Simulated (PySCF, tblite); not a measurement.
Isomers of CH5O2Si2 (doublet state). Computed with GFN2-xTB (tblite): harmonic, unscaled wavenumbers at the GFN2-xTB geometry, gas phase. The method is semi-empirical: single wavenumbers can be off by several per cent or more. Modes of hydrogen on silicon can be 10 to 20 % off. One conformer each. Open shells enter through the occupations alone, without spin polarisation, and single modes of such species can be off by tens of per cent.

Electronic energies: B3LYP/pcH-1 single points on the GFN2-xTB geometries (PySCF, gas phase).

```tsv
SMILES	electronic energy, lowest = 0 (kcal/mol)
O=C[SiH]O[SiH3]	12.4
O=C[SiH2]O[SiH2]	12.0
O=[C][SiH2]O[SiH3]	0.0
```

Task: How do GFN2-xTB zero-point energies change the relative energies?

Result: 
```csv
SMILES,ZPE (kcal/mol),of it from modes above 1550 cm⁻¹,electronic (kcal/mol),"with ZPE, lowest = 0 (kcal/mol)",lowest mode (cm⁻¹),rings
O=[C][SiH2]O[SiH3],32.0,19.0,0.0,0.0,11i,0
O=C[SiH2]O[SiH2],33.0,19.4,12.0,13.0,46,0
O=C[SiH]O[SiH3],33.1,17.1,12.4,13.5,16,0
```

The zero-point energies span 1.1 kcal/mol, from `O=[C][SiH2]O[SiH3]` to `O=C[SiH]O[SiH3]`. Slightly imaginary modes are left out of the zero-point energy: `O=[C][SiH2]O[SiH3]` 10.9i cm⁻¹. The order is unchanged.

Task: And how do the electronic energies of GFN2-xTB itself compare?

Result: `O=[C][SiH2]O[SiH3]` 0.0; `O=C[SiH2]O[SiH2]` 12.5; `O=C[SiH]O[SiH3]` 1.2 kcal/mol, lowest = 0. Against the energies above, taken from the same isomer `O=[C][SiH2]O[SiH3]`, the largest difference is 11.2 kcal/mol.

Wall times with 10 atoms in the input: PySCF (3 runs), 28 to 40 s each. They ran on one thread of various Arm Neoverse and Intel Xeon processors. Each time covers all that its run computed. The hosts were shared with other jobs, which can slow a run.
